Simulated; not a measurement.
All-electron atom: Ho in [Xe] 4f11 6s2. All-electron calculation, scalar-relativistic Kohn-Sham, LDA (Slater exchange, Perdew-Wang correlation), spin-unpolarised, spherical densities, point nucleus. Program: a radial shooting solver on a logarithmic mesh with Libxc functionals.

Unscreened Slater integrals over Kohn-Sham orbitals (hartree). Empty in this configuration: 5d.

| integral | value |
|---|---|
| F0(4f,4f) | 1.1175 |
| F2(4f,4f) | 0.51322 |
| F4(4f,4f) | 0.31881 |
| F6(4f,4f) | 0.22850 |
| F0(4f,6s) | 0.29541 |
| G3(4f,6s) | 0.010100 |
| F0(4f,5p) | 0.70751 |
| F2(4f,5p) | 0.24132 |
| G2(4f,5p) | 0.13332 |
| G4(4f,5p) | 0.10030 |
| F0(4f,5s) | 0.80826 |
| G3(4f,5s) | 0.15597 |
| F0(4f,5d) | 0.37513 |
| F2(4f,5d) | 0.071552 |
| F4(4f,5d) | 0.033050 |
| G1(4f,5d) | 0.038804 |
| G3(4f,5d) | 0.027611 |
| G5(4f,5d) | 0.020152 |
| F0(6s,6s) | 0.22529 |
| F0(6s,5p) | 0.28447 |
| G1(6s,5p) | 0.019997 |
| F0(6s,5s) | 0.28858 |
| G0(6s,5s) | 0.0099775 |
| F0(6s,5d) | 0.23952 |
| G2(6s,5d) | 0.093798 |
| F0(5p,5p) | 0.59234 |
| F2(5p,5p) | 0.31629 |
| F0(5p,5s) | 0.64045 |
| G1(5p,5s) | 0.42285 |
| F0(5p,5d) | 0.35452 |
| F2(5p,5d) | 0.13589 |
| G1(5p,5d) | 0.14357 |
| G3(5p,5d) | 0.086245 |
| F0(5s,5s) | 0.70530 |
| F0(5s,5d) | 0.36445 |
| G2(5s,5d) | 0.080221 |
| F0(5d,5d) | 0.26835 |
| F2(5d,5d) | 0.12375 |
| F4(5d,5d) | 0.077270 |

Derived for the open shells (J is the average intra-shell exchange parameter used in DFT+U). 4f: F4/F2 = 0.621, F6/F2 = 0.445, J = (286 F2 + 195 F4 + 250 F6)/6435 = 0.04135 hartree.

Run time: the run behind this took 0.18 s on one thread (processor not recorded).
